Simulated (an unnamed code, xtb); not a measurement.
One start relaxed at several levels (xtb for GFN2-xTB, else the unnamed code in def2-SVP with def2 ECPs; the unnamed code runs restricted): bis(trimethylsilyl) telluride (intended: SMILES C[Si](C)(C)[Te][Si](C)(C)C), torsions set: C1-Si2-Te5-Si6 = 60 deg, Si2-Te5-Si6-C7 = 120 deg.

```xyz
27

C     -1.8932    -0.7498     1.8221
Si    -0.4928    -1.6902     0.9381
C     -0.8875    -3.5518     0.9825
C      1.1212    -1.3967     1.9111
Te    -0.1719    -1.1407    -1.4904
Si     0.3455     1.3289    -1.4868
C      2.0738     1.4397    -2.2736
C      0.4335     2.0275     0.2847
C     -0.8442     2.4144    -2.5066
H     -2.0799    -1.1749     2.8039
H     -1.6389     0.2961     1.9607
H     -2.8213    -0.7978     1.2627
H     -0.0945    -4.1248     0.5131
H     -1.8078    -3.7712     0.4502
H     -0.9992    -3.9128     2.0007
H      1.3632    -0.3399     1.9669
H      1.0429    -1.7713     2.9275
H      1.9578    -1.9006     1.4368
H      2.0684     1.0498    -3.2863
H      2.7970     0.8625    -1.7058
H      2.4273     2.4658    -2.3146
H      1.1615     1.4845     0.8798
H      0.7217     3.0743     0.2843
H     -0.5255     1.9507     0.7891
H     -1.1406     1.9246    -3.4290
H     -0.3720     3.3556    -2.7730
H     -1.7448     2.6483    -1.9488
```
Charge 0, spin multiplicity 1.

PBE started from a stationary point reached with GFN2-xTB; B3LYP (VWN5) started from a stationary point reached with GFN2-xTB. Bonds are judged by distance (1.2 times the sum of covalent radii, 1.32 for bridging hydrogen, 1.5 where pieces are held stiffly; atoms across a flat four-ring of two O, N, S or halogen bridges, and doubly bridged s-block atoms, are not joined).

```tsv
level	first stationary point	lowering from it (kcal/mol)	final structure	point group	C–Si bonds (Å)	Si–Te bonds (Å)	C–H bonds (Å)	lowest mode (cm⁻¹)	rough cost (core-s, shared machine)
GFN2-xTB	minimum	0.0	same bonds	C2	1.902 to 1.907	2.521	1.085 to 1.086	32	-
PBE	minimum	0.0	same bonds	C2	1.895 to 1.897	2.549	1.108 to 1.111	36	2000 (from a pre-relaxed start)
B3LYP (VWN5)	minimum	0.0	same bonds	C2	(withheld)	(withheld)	(withheld)	32	5000 (from a pre-relaxed start)
```

Q: Estimate the withheld B3LYP (VWN5) entries.

A: 
- B3LYP (VWN5), C–Si bonds (Å): 1.892 to 1.893
- B3LYP (VWN5), Si–Te bonds (Å): 2.555
- B3LYP (VWN5), C–H bonds (Å): 1.101 to 1.105
